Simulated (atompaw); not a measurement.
# Pt (Z = 78): PAW (atompaw) pseudisation with LDA (PW92), scalar-relativistic reference atom.

The input file (atompaw 4.2.0.5):

```
Pt 78
LDA-PW scalarrelativistic loggrid 2001 logderivrange -10 5 376
6 6 5 4 0 0
6 0 1
6 1 0
5 2 9
0 0 0
c
c
c
c
v
v
c
c
c
v
v
c
c
v
c
2
2.15 2.05 1.65 1.95
n
n
y
2.25
n
bloechl sinc
bessel
PWSCFOUT
UPFDX 0.0125d0 UPFXMIN -7.d0 UPFZMESH 78.d0
END
```

Command:

```bash
atompaw < Pt.input > Pt.log
```

Output (summary file):

```
[... start of the log left out ...]

 Radial integration grid is logarithmic
 r0 =   8.7953405E-05 h =   6.8603656E-03   n =      2001 rmax =   8.0000000E+01

 Scalar relativistic calculation

 SCatom converged in   4 iterations
   nz     =  78.00
   delta  =       2.127666247262E-15

 Valence Electron Orbital energies:
  n  l      occupancy      energy
   5  0      2.0000000E+00 -7.5116997E+00
   6  0      1.0000000E+00 -4.3817493E-01
   5  1      6.0000000E+00 -4.1369513E+00
   6  1      0.0000000E+00 -7.0332554E-02
   5  2      9.0000000E+00 -4.6858160E-01

 Total energy
   Total                    :   -36806.47582098597195
   Valence                  :     -895.82291603856390

 PAW parameters:
       lmax =            2
         rc =    2.1523800368056958
        irc =         1474
   rc_shape =    2.0514557325972071
    rc_vloc =    1.6584246772892950
    rc_core =    1.9552635383324175

iter nodes cp cpmin cpmax 999 1 6.6743325E-01 2.8664008E-01 1.0000000E+02
iter nodes del 999 1 -0.66917128352642274
bsolv iter cp 1000 0.88578613629039504
iter nodes cp cpmin cpmax 1000 1 8.8578614E-01 2.8664008E-01 1.0000000E+02
iter nodes del 1000 1 -0.42080609307634970
terminating projector 1000
```

The run stopped because the iteration for the Blöchl projector did not settle.

The run took about 18 s on one core of a shared server CPU.
